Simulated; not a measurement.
The input (input.yaml):

```yaml
accuracy: low
crystal:
  lattice:
    - [-2.29, -3.966396, 0.0]
    - [3.435, -1.983198, 0.0]
    - [0.0, 0.0, 7.17686]
  atoms:
    - { symbol: Be, position: [0.75, 0.5, 0.0] }
    - { symbol: Be, position: [0.5, 0.3333333, 0.25] }
    - { symbol: Be, position: [0.75, 0.5, 0.5] }
    - { symbol: Be, position: [0.5, 0.3333333, 0.75] }
    - { symbol: Be, position: [0.5, 0.0, 0.0] }
    - { symbol: Be, position: [0.25, 0.8333333, 0.25] }
    - { symbol: Be, position: [0.5, 0.0, 0.5] }
    - { symbol: Be, position: [0.25, 0.8333333, 0.75] }
    - { symbol: Be, position: [0.25, 0.5, 0.0] }
    - { symbol: Be, position: [0.0, 0.3333333, 0.25] }
    - { symbol: Be, position: [0.25, 0.5, 0.5] }
    - { symbol: Be, position: [0.0, 0.3333333, 0.75] }
    - { symbol: Be, position: [0.0, 0.0, 0.0] }
    - { symbol: Be, position: [0.75, 0.8333333, 0.25] }
    - { symbol: Be, position: [0.0, 0.0, 0.5] }
    - { symbol: Be, position: [0.75, 0.8333333, 0.75] }
    - { symbol: Na, position: [0.0015998, 0.6699393, 0.6324541] }
basis:
  ecutwfc: 420.0
kpoints:
  mp_grid: { grid: [3, 3, 2] }
hamiltonian:
  xc: lda
scf:
  occupations: { method: fermi_dirac, width: 0.15 }
  lower_state_search: "off"
relax:
  f_tol: 0.08
  max_steps: 25
  adjacent_minimum: "off"
```

Run as:

```bash
$ dft run input.yaml --threads 1 --pin off --max-ram 3072MiB --backend cpu --events-out ev --progress --plain --runs-dir out
```

Hardware: 1 thread of Arm Neoverse V1, with other jobs on the host.

Q: Roughly how long does this run take, and how much memory?

A: 47 s, with a peak of 0.31 GiB, for 13 ionic steps.
